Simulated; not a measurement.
`[F][GeH]1[CH2][O]1`, relaxed with RKS PBE0-D4/def2-TZVP from a PBE-D4/def2-SVP geometry. The force threshold is 0.005 eV/Å; the program also tests the step.

Total charge 0; spin multiplicity 1.

Start:

```xyz
7

F    -0.120   -0.856    2.106
Ge   -0.605    0.032    0.671
C     0.683    0.267   -0.726
O    -0.146   -0.900   -0.860
H    -2.111    0.311    0.760
H     0.552    1.059   -1.494
H     1.746    0.087   -0.458
```

(1) How much energy does the relaxation release, and in how many steps? (An estimate is asked.)

(2) Which bonds change most? (Best estimate.)

(3) Give the relaxed structure. (An estimate is asked.)

Results:

(1) The program gave: 1.27 kcal/mol, in 7 steps, 2 of them rejected.

(2) The calculation gave: Ge2–O4 from 1.850 to 1.803 Å; Ge2–C3 from 1.914 to 1.883 Å; F1–Ge2 from 1.756 to 1.728 Å; C3–H6 from 1.111 to 1.089 Å.

(3) The program gave:
```xyz
7

F    -0.124   -0.840    2.075
Ge   -0.610   -0.012    0.637
C     0.680    0.284   -0.702
O    -0.127   -0.908   -0.851
H    -2.080    0.342    0.772
H     0.537    1.038   -1.474
H     1.725    0.096   -0.456
```

Wall times of runs on this molecule (7 atoms): PBE0-D4/def2-SVP single point, 1.4 s; PBE0-D4/def2-TZVP relaxation, 32 s; PBE0-D4/def2-TZVP vibrational analysis, 1.8 min. They ran on 2 threads of Arm Neoverse V1. The hosts were shared, and the program was a development build.
